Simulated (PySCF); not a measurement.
A species of formula C5H11NOSi2 has this rotational fingerprint, computed with PBE0/pcSseg-1 in PySCF (dipole) on a GFN2-xTB geometry, gas phase:

```
Rotational constants : A = 1737, B = 689.6, C = 553.0 MHz
Dipole components    : |μa| = 1.55 D, |μb| = 2.59 D, |μc| = 2.15 D
Inertial defect      : -109.84 u·Å²
κ                    : -0.77
```

**Question.** Which structure is it? (One computed conformer of each.)
A. `[CH2:1]=[CH:2][SiH2:3][CH2:4][C@@H:5]([C:6]#[N:7])[O:8][SiH3:9]` with C1–C2–Si3–C4 140°, C2–Si3–C4–C5 79°, Si3–C4–C5–C6 -70°, C4–C5–O8–Si9 78°
B. `[CH:1]#[C:2][Si@@H:3]([SiH2:4][NH2:5])[C@H:6]([CH3:7])[CH:8]=[O:9]` with C2–Si3–Si4–N5 -92°, Si3–Si4–N5–H 53° and -171°, C2–Si3–C6–C7 53°, Si3–C6–C8–O9 -60°
C. `[SiH3:1][CH2:2][SiH2:3][CH2:4][c:5]1[n:6][cH:7][cH:8][o:9]1` with Si1–C2–Si3–C4 65°, C2–Si3–C4–C5 62°, Si3–C4–C5–N6 -81°
D. `[N:1]#[C:2]/[CH:3]=[CH:4]\[CH2:5][SiH2:6][CH2:7][O:8][SiH3:9]` with C3–C4–C5–Si6 96°, C4–C5–Si6–C7 -55°, C5–Si6–C7–O8 72°, Si6–C7–O8–Si9 -171°
E. `[CH3:1][SiH2:2][NH:3][SiH2:4][c:5]1[cH:6][cH:7][cH:8][o:9]1` with C1–Si2–N3–Si4 176°, Si2–N3–Si4–C5 176°, N3–Si4–C5–C6 -177°

**Answer.** A. It is C=C[SiH2]C[C@@H](C#N)O[SiH3], an asymmetric top, point group C1. The candidates at the same level (rigid rotor, commonest isotopes):

| SMILES | A (MHz) | B (MHz) | C (MHz) | μa (D) | μb (D) | μc (D) | Δ (u·Å²) | point group | rotor |
| --- | --- | --- | --- | --- | --- | --- | --- | --- | --- |
| C[SiH2]N[SiH2]c1ccco1 | 3057 | 511.6 | 444.2 | 0.81 | 1.14 | 0.01 | -15.33 | near Cs | near-prolate asymmetric top |
| N#C/C=C\C[SiH2]CO[SiH3] | 1216 | 1007 | 698.7 | 0.46 | 2.32 | 2.08 | -194.29 | C1 | asymmetric top |
| C#C[Si@@H]([SiH2]N)[C@H](C)C=O | 1372 | 876.6 | 680.4 | 0.84 | 1.62 | 0.62 | -202.13 | C1 | asymmetric top |
| C=C[SiH2]C[C@@H](C#N)O[SiH3] | 1737 | 689.6 | 553.0 | 1.55 | 2.59 | 2.15 | -109.84 | C1 | asymmetric top |
| [SiH3]C[SiH2]Cc1ncco1 | 2113 | 673.4 | 573.8 | 0.96 | 0.68 | 0.67 | -108.89 | C1 | asymmetric top |

`[SiH3]C[SiH2]Cc1ncco1` has A 22 % too high; `C#C[Si@@H]([SiH2]N)[C@H](C)C=O` has B 27 % too high; `N#C/C=C\C[SiH2]CO[SiH3]` has B 46 % too high; `C[SiH2]N[SiH2]c1ccco1` has A 76 % too high. No structure here is proved a minimum.

Cost: 5 timed runs behind this (PBE0/pcSseg-1 NMR shielding; inputs of 20 atoms) took 26 s to 1.9 min of wall time each (median 56 s), on one thread of various AMD EPYC and Arm Neoverse processors (where recorded). Some hosts were shared, so the times are rough.
